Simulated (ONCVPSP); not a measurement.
**Logarithmic derivatives: Pt, ONCV**

ONCVPSP 4.0.1 input, shortened (lines: element, Z, core and valence counts, functional; n l f; lmax; l rc ep ncon nbas qcut; lloc lpopt rc5 dvloc0; l nproj debl; icmod fcfact rcfact), PBE, fully relativistic:

```
  Pt 78.00   10    5        4      upf
    1    0    2.00
    2    0    2.00
    2    1    6.00
    3    0    2.00
    3    1    6.00
    3    2   10.00
    4    0    2.00
    4    1    6.00
    4    2   10.00
    4    3   14.00
    5    0    2.00
    5    1    6.00
    5    2    9.00
    6    0    0.50
    6    1    0.50
    2
    0    1.50    0.00    3    6    8.30
    1    1.80    0.00    3    7    8.40
    2    1.45    0.00    4    7    5.80
    4    4    1.35    0.00
    0    2    1.40
    1    2    0.50
    2    1    3.00
    3    4.75    1.30
```

Open shells are filled in proportion to 2j + 1.

The phase is arctan(r·R′/R) of the radial function R(r), unwrapped; energies in Ha, scanned from -5 to 5 Ha. A pole is an energy at which the radial function vanishes at the test radius. The pseudo phase is shifted by a multiple of π to meet the all-electron one at the reference energy, and phase errors are pseudo minus all-electron; the curves can meet again beyond the range given. Levels narrower than the energy grid can be missing from the lists of poles.

For each channel, where are the poles, and over which energies does the pseudopotential scatter like the atom?

```
channel  radius (bohr)  reference energy (Ha)  poles, all-electron  poles, pseudo  unbroken range about the reference energy with phases within 0.05 rad  phase error 1 Ha above the reference energy (rad)
      s           1.52                  -0.24                -3.18          -3.18                                                        the whole range                                             -0.002
   p3/2           1.83                  -0.05                -1.57          -1.57                                                        the whole range                                             -0.000
   p1/2           1.83                  -0.07                -2.26    -2.26, 4.98                                                        the whole range                                             -0.003
   d5/2           1.48                  -0.25                 2.40           2.33                                                              below 4.8                                             -0.001
   d3/2           1.48                  -0.29                 2.17           2.13                                                        the whole range                                             -0.001
```

Phases in the p1/2 channel:

```json
{"E (Ha)": "-4.96", "all-electron": "1.316", "pseudo": "1.316"}
{"E (Ha)": "-4.48", "all-electron": "1.286", "pseudo": "1.286"}
{"E (Ha)": "-4.00", "all-electron": "1.239", "pseudo": "1.239"}
{"E (Ha)": "-3.52", "all-electron": "1.145", "pseudo": "1.144"}
{"E (Ha)": "-3.04", "all-electron": "0.791", "pseudo": "0.790"}
{"E (Ha)": "-2.56", "all-electron": "-1.243", "pseudo": "-1.243"}
{"E (Ha)": "-2.08", "all-electron": "-1.650", "pseudo": "-1.650"}
{"E (Ha)": "-1.60", "all-electron": "-1.774", "pseudo": "-1.774"}
{"E (Ha)": "-1.12", "all-electron": "-1.865", "pseudo": "-1.865"}
{"E (Ha)": "-0.64", "all-electron": "-1.971", "pseudo": "-1.971"}
{"E (Ha)": "-0.16", "all-electron": "-2.130", "pseudo": "-2.130"}
{"E (Ha)": "0.32", "all-electron": "-2.431", "pseudo": "-2.431"}
{"E (Ha)": "0.80", "all-electron": "-3.046", "pseudo": "-3.048"}
{"E (Ha)": "1.28", "all-electron": "-3.783", "pseudo": "-3.787"}
{"E (Ha)": "1.76", "all-electron": "-4.185", "pseudo": "-4.190"}
{"E (Ha)": "2.24", "all-electron": "-4.379", "pseudo": "-4.384"}
{"E (Ha)": "2.72", "all-electron": "-4.488", "pseudo": "-4.494"}
{"E (Ha)": "3.20", "all-electron": "-4.558", "pseudo": "-4.565"}
{"E (Ha)": "3.68", "all-electron": "-4.608", "pseudo": "-4.616"}
{"E (Ha)": "4.16", "all-electron": "-4.646", "pseudo": "-4.656"}
{"E (Ha)": "4.64", "all-electron": "-4.678", "pseudo": "-4.690"}
```

The ONCVPSP run behind this took 4 s on one thread (processor not recorded).
